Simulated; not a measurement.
C2H4O2, triplet, at a GFN2-xTB geometry (a higher spin typed on purpose: for a closed-shell molecule this is an excited state). Base run: HF/def2-SVP.

The input:
Input:
```yaml
crystal:
  periodic: [false, false, false]
  atoms:
    - {symbol: C, position_ang: [-1.29370611, -0.45495980, 0.07134256]}
    - {symbol: C, position_ang: [0.08819231, 0.33727888, 0.11862454]}
    - {symbol: O, position_ang: [0.99930282, -0.36540853, 0.85431055]}
    - {symbol: O, position_ang: [0.29821376, 0.79544544, -1.06284776]}
    - {symbol: H, position_ang: [-2.03228451, 0.19607021, -0.38031375]}
    - {symbol: H, position_ang: [-1.19809768, -1.37897758, -0.49959502]}
    - {symbol: H, position_ang: [-1.51107589, -0.65825986, 1.11601260]}
    - {symbol: H, position_ang: [1.59440817, -0.89304257, 0.29239111]}
basis:
  gaussian:
    orbitals: def2-SVP
hamiltonian:
  xc: hf
magnetization: {spin_polarized: true, initial_magnetization: 2}
```

The base run was repeated with changes; each row names its change, and settings that it needs were set with it.

```tsv
change	ΔE vs base (mEh)
base	0.000
point_charge = charge:-1.0 position_ang:-1.8262, -5.1324, -0.5245	-6.102
forces = on	0.000
accuracy = high	-0.005
fitting.mean_field = cc-pVTZ-JKFIT	0.053
point_charge = charge:1.0 position_ang:-3.8362, -3.7047, 1.5644	0.407
point_charge = charge:0.5 position_ang:3.9688, -2.4508, 1.552	3.008
lower_state_search = off	0.000
fitting.mean_field = def2-universal-JKFIT	0.180
lower_state_search = light	0.000
nuclear_model = gaussian	0.030
```
